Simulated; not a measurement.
The numbers below are computed, except where a source is named.
Hf4+, configuration [Xe] 4f14. Code: a radial shooting solver on a logarithmic mesh with Libxc functionals. Model: scalar-relativistic Kohn-Sham, PBE, spin-unpolarised, spherical densities, finite nucleus; Fermi nuclear charge, rms radius 5.347 fm.

Unscreened Slater integrals over Kohn-Sham orbitals (cm^-1). Empty in this configuration: 5d.

integral    value
F0(4f,4f)  304450
F2(4f,4f)  144560
F4(4f,4f)   90667
F6(4f,4f)   65218
F0(4f,5p)  183420
F2(4f,5p)   60451
G2(4f,5p)   29208
G4(4f,5p)   22970
F0(4f,5s)  206440
G3(4f,5s)   35426
F0(4f,4d)  332430
F2(4f,4d)  159620
F4(4f,4d)  101920
G1(4f,4d)  186310
G3(4f,4d)  117670
G5(4f,4d)   83372
F0(4f,5d)  139140
F2(4f,5d)   34200
F4(4f,5d)   16544
G1(4f,5d)   15008
G3(4f,5d)   12523
G5(4f,5d)  9620.8
F0(5p,5p)  151450
F2(5p,5p)   81974
F0(5p,5s)  161880
G1(5p,5s)  108220
F0(5p,4d)  189710
F2(5p,4d)   52157
G1(5p,4d)   14176
G3(5p,4d)   13873
F0(5p,5d)  124780
F2(5p,5d)   61601
G1(5p,5d)   72995
G3(5p,5d)   45224
F0(5s,5s)  175570
F0(5s,4d)  215340
G2(5s,4d)   22099
F0(5s,5d)  129760
G2(5s,5d)   46465
F0(4d,4d)  369250
F2(4d,4d)  187460
F4(4d,4d)  125450
F0(4d,5d)  141990
F2(4d,5d)   27247
F4(4d,5d)   11196
G0(4d,5d)  5798.3
G2(4d,5d)  6905.0
G4(4d,5d)  5685.5
F0(5d,5d)  109480
F2(5d,5d)   57972
F4(5d,5d)   38556

The calculation behind this took 0.15 s of wall time on one thread (processor not recorded).
